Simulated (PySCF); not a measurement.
Ga(H)2(Cl)(MeCN) (C₂H₅ClGaN), SMILES N#CC.[Cl][GaH2] (of its parts, which are bonded in the computed structure), neutral, multiplicity 1. Atoms are numbered in the order given.

```xyz
10

Ga     0.7234     0.9434     0.0000
H      1.4150     1.1033     1.4074
H      1.4150     1.1033    -1.4074
Cl    -1.4337     1.4489     0.0000
C     -0.4187    -3.6625     0.0000
C      0.0543    -2.2919     0.0000
N      0.4198    -1.1855     0.0000
H     -1.5270    -3.6733     0.0000
H     -0.0540    -4.1924    -0.9021
H     -0.0540    -4.1924     0.9021
```

The structure is a stationary point at PBE-D3(BJ)/def2-SVP. The structure was generated by enumeration; whether it is a known compound was not checked.

Method: PBE/def2-TZVP in PySCF.

Gas-phase values at a fixed geometry.

Computed frontier levels, gap, dipole moment and polarisability:
- highest occupied level = -6.00 eV
- lowest empty level = -2.00 eV
- orbital gap = 4.00 eV
- dipole moment = 8.05 D
- quadrupole, principal values (traceless, Buckingham form, about the centre of nuclear charge) = -14.35, -10.60, 24.95 D·Å
- mean static polarisability = 75.6 bohr³ (11.20 Å³)
- polarisability, principal values = 60.5, 71.6, 94.7 bohr³
